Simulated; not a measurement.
# From B to In: the atomisation energy (no zero-point term)

One atom is swapped for its congeners: B(CH3)(SH)2; Al(CH3)(SH)2; In(CH3)(SH)2. The Ga member is missing. All are singlets with charge 0.

Shapes, held fixed at every level: PBE0-D4/def2-TZVP. Flexible molecules stand in one conformer, not always the lowest. Programs: an electronic-structure code. Values in eV.

**Question.** How should the atomisation energy change along the series?

**Answer.** At CCSD(T)/def2-TZVPP the atomisation energy falls at every step, from 32.46 to 28.06 eV. Every level shows the same order. For atoms past krypton def2 sets carry core potentials with scalar relativity. Correlated rows may include outer-core shells of In, which these sets cover unevenly. Spin-orbit coupling, which grows down the group, is left out (summed over each molecule's free atoms 0.05, 0.06, 0.24 eV).

```tsv
level	B(CH3)(SH)2	Al(CH3)(SH)2	In(CH3)(SH)2
HF/def2-TZVPP	24.97	23.04	20.73
PBE-D4/def2-TZVPP	34.05	31.28	29.01
r2SCAN-D4/def2-TZVPP	33.70	31.25	28.87
B3LYP-D4/def2-TZVPP	33.36	30.85	28.45
wB97X-V/def2-TZVPP	33.52	31.20	28.95
B2PLYP/def2-TZVPP	32.96	30.53	28.18
CCSD(T)/def2-TZVPP	32.46	30.23	28.06
```

Run times: 18 timed runs behind this (inputs of 9 atoms) took 2.7 s to 1.7 min of wall time each (median 6.5 s), on 2 to 4 threads of AMD EPYC 7R13 or Intel Xeon Platinum 8375C, plus one NVIDIA H100 GPU for 2 of the runs. The hosts and some GPUs were shared, so the times are rough. The program was a development build.
